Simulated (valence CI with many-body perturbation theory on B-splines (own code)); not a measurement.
## Sg100+: calculated level list

Computed by valence CI with perturbative core correlation (CI+MBPT): four valence electrons over a frozen Dirac-Fock core [He], a basis of 11 s, 11 p, 10 d, 8 f, 5 g, 2 h functions for each j, with the one-electron correlation potential Σ1, the two-electron term Σ2, the three-electron term Σ3, Breit, model QED; selected CI, second order for the rest, scaled by the run's own slope (own B-spline code, finite nucleus).

No measured spectrum was set against this ion. As an estimate, large intervals hold to a few tenths of a per cent, small ones and those within an open d or f shell to about a per cent. Among the levels kept, up to 1400 cm⁻¹ of a level comes from second order outside the variational space, and about a tenth of that is noise between levels of different J, which matters for small intervals.

Levels 136 to 156 of 156, with energies above the lowest level, (2s^2 2p1/2^2) J=0. "Leading %" is the weight of the configuration and term that name the level; weights of strongly mixed levels are sums over their largest components and can fall short. In the jj column 3d3/2^4 stands for four electrons in 3d with j = 3/2.

```tsv
No.	Configuration	Term	J	E (eV)	Leading %	Leading jj	g	Second component
136	2s2p²3d	⁵P	3	38013	32	2s 2p1/2 2p3/2 3d5/2 (90 %)	1.297	30 % 2s2p²3d ³F
137	2p³3p	¹P	1	38029	17	2p1/2^2 2p3/2 3p3/2 (62 %)	1.286	12 % 2p³3p ³P
138	2p³3p	³D	3	38034	32	2p1/2^2 2p3/2 3p3/2 (65 %)	1.232	15 % 2p³3p ⁵P
139	2s2p²3d	³D	1	38050	39	2s 2p1/2 2p3/2 3d5/2 (73 %)	1.017	10 % 2s2p²3d ³P
140	2s2p²3d	³F	4	38051	60	2s 2p1/2 2p3/2 3d5/2 (100 %)	1.176	18 % 2s2p²3d ¹G
141	2s2p²3d	³D	3	38054	47	2s 2p1/2 2p3/2 3d5/2 (77 %)	1.253	13 % 2s2p²3d ¹F
142	2s2p²3d	¹D	2	38058	32	2s 2p1/2 2p3/2 3d5/2 (87 %)	1.107	17 % 2s2p²3d ³P
143	2s2p²3d	³P	0	38090	51	2s 2p1/2 2p3/2 3d5/2 (86 %)		36 % 2s2p²3d ¹S
144	2s2p²3d	¹P	1	38092	35	2s 2p1/2 2p3/2 3d5/2 (90 %)	0.993	31 % 2s2p²3d ³D
145	2p³3p	³P	2	38094	28	2p1/2^2 2p3/2 3p3/2 (83 %)	1.278	14 % 2p³3p ¹D
146	2p³3p	³P	0	38145	57	2p1/2^2 2p3/2 3p3/2 (85 %)		28 % 2p³3p ¹S
147	2p³3d	³D°	2	38158	33	2p1/2^2 2p3/2 3d3/2 (99 %)	1.006	19 % 2p³3d ³F°
148	2s2p²3d	³F	4	38167	47	2s 2p1/2 2p3/2 3d5/2 (100 %)	1.084	30 % 2s2p²3d ³G
149	2p³3d	³F°	3	38168	27	2p1/2^2 2p3/2 3d3/2 (99 %)	1.018	22 % 2p³3d ³G°
150	2s2p²3d	³D	3	38170	43	2s 2p1/2 2p3/2 3d5/2 (98 %)	1.215	25 % 2s2p²3d ³F
151	2p³3d	³D°	1	38177	37	2p1/2^2 2p3/2 3d3/2 (99 %)	1.019	27 % 2p³3d ³P°
152	2s2p²3d	¹F	3	38190	43	2s 2p1/2 2p3/2 3d5/2 (100 %)	1.050	34 % 2s2p²3d ³F
153	2p³3d	³P°	0	38192	66	2p1/2^2 2p3/2 3d3/2 (99 %)		22 % 2p³3d ⁵D°
154	2s2p²3d	³P	1	38194	43	2s 2p1/2 2p3/2 3d5/2 (100 %)	1.400	23 % 2s2p²3d ³S
155	2s2p²3d	³P	2	38195	50	2s 2p1/2 2p3/2 3d5/2 (98 %)	1.218	17 % 2s2p²3d ³D
156	2s2p²3d	³D	2	38201	41	2s 2p1/2 2p3/2 3d5/2 (100 %)	1.079	25 % 2s2p²3d ¹D
```

Run time: the calculation behind this took 2.3 min of wall time on one thread of Intel Xeon Platinum 8259CL (Skylake/Cascade Lake). The host was shared with other jobs, which can slow a run.
